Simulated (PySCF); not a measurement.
# Calculated properties of `CC(C(NC)=O)=C`

C5H9NO.
SMILES with atom numbers: `[CH2:1]=[C:2]([CH3:3])[C:4](=[O:5])[NH:6][CH3:7]` (hydrogens: H8, H9 on C1; H10, H11, H12 on C3; H13 on N6; H14, H15, H16 on C7)

Cartesian coordinates in Å at the GFN2-xTB level; atoms count from 1:
```
atom  x, y, z in Å
C1    -1.2432    1.0766   -1.0896
C2    -1.0900    0.1201   -0.1837
C3    -2.1798   -0.8170    0.2271
C4     0.1884   -0.0551    0.5798
O5     0.2099   -0.3159    1.7667
N6     1.3117    0.0941   -0.1613
C7     2.6337   -0.0234    0.4010
H8    -0.4599    1.7729   -1.3396
H9    -2.1816    1.2207   -1.5997
H10   -1.9380   -1.8315   -0.0896
H11   -3.1350   -0.5290   -0.2028
H12   -2.2488   -0.8214    1.3134
H13    1.2309    0.2831   -1.1469
H14    2.5157   -0.2366    1.4625
H15    3.1870   -0.8364   -0.0739
H16    3.1914    0.9076    0.2795
```

Structural features include: amide and C=C double bond.

From GFN2-xTB geometry:

```yaml
Point_group_of_the_GFN2-xTB_geometry: C1
Rotational_constants_A_B_C_of_the_GFN2-xTB_geometry: 4.877, 1.858, 1.463 GHz
```

**PBE0/def2-SVPD ground state and vertical TDDFT (core frozen in the response) (PySCF)**

```yaml
Dipole_moment: 3.52 D
HOMO_energy: -7.41 eV
LUMO_energy: -0.68 eV
HOMO–LUMO_gap: 6.73 eV
Lowest_singlet_excitation: 5.04 eV (246 nm, f = 0.003)
Strongest_line_among_the_6_lowest_singlet_transitions: S3 at 6.50 eV (191 nm, f = 0.217)
Lowest_triplet_excitation_Tamm–Dancoff: 4.09 eV
Static_isotropic_polarisability: 73.1 au
Electronic_spatial_extent_⟨r²⟩_about_the_centre_of_nuclear_charge: 867 bohr²
```

From PBE0/pcSseg-1 ground state and GIAO shieldings, non-relativistic (PySCF):

```yaml
Lowest_Hirshfeld_atomic_charge: -0.28 e on O5
Highest_Hirshfeld_atomic_charge: +0.17 e on C4
13C_chemical_shifts_computed_TMS_as_zero_by_class: 170.4 (C4), 156.1 (C2), 118.9 (C1), 26.4 (C7), 22.8 (C3) ppm
1H_chemical_shifts_computed_TMS_as_zero_by_class: 5.43 (H9), 5.38 (H8), 5.00 (H13), 3.17 (H14/H15/H16), 2.13 (H10/H11/H12) ppm
Isotropic_shieldings_of_nuclei_other_than_C_and_H_by_class: 148 (N6), -55 (O5) ppm
Mayer_bond_orders_between_heavy_atoms: C1–C2 1.94, C2–C3 1.06, C2–C4 0.92, C4–O5 1.90, C4–N6 1.15, N6–C7 0.94
```

Monoisotopic mass from the formula: 99.0684 u.

The largest Löwdin shares of the HOMO are 0.41 on O5, 0.30 on N6, 0.09 on C4 and 0.06 on C7. S1 lies 1.69 eV below the HOMO–LUMO gap; its leading configuration is HOMO−1→LUMO, weight 0.57, beside HOMO→LUMO, weight 0.34. With B = h/(8π²I), that is 505.379 GHz u Å² over I, the principal moments of inertia are 103.6, 272.0 and 345.5 u Å² (most abundant isotopes); the inertial defect Ic − Ia − Ib is -30.1 u Å² (zero for a rigid planar frame, negative otherwise). No computed singlet falls in the visible range (750 to 380 nm, 1.65 to 3.26 eV); S1 lies 1.78 eV above its blue end. The vertical singlet–triplet gap S1 − T1 is 0.95 eV (TDDFT singlet less Tamm–Dancoff triplet; S1: HOMO−1→LUMO, weight 0.57, beside HOMO→LUMO, weight 0.34; T1: HOMO−2→LUMO, weight 0.70). The 6 singlets span 5.04 to 7.19 eV, and their oscillator strengths add up to 0.30. The principal polarisabilities are 54.8, 79.3 and 85.3 au; their mean is the isotropic value.

The structure is a single GFN2-xTB conformer in the gas phase; no vibrational or solvent corrections. NMR classes are plain means over equivalent atoms (diastereotopic ones count apart unless rotation or inversion swaps them), as if these changed places fast; in this geometry the members of some classes differ.

Wall times with 16 atoms in the input: PBE0/pcSseg-1 NMR shielding, 21 s; TDDFT PBE0/def2-SVPD, 34 s. They ran on one thread of Intel Xeon Platinum 8488C. Each time covers all that its run computed. The hosts were shared with other jobs, which can slow a run.
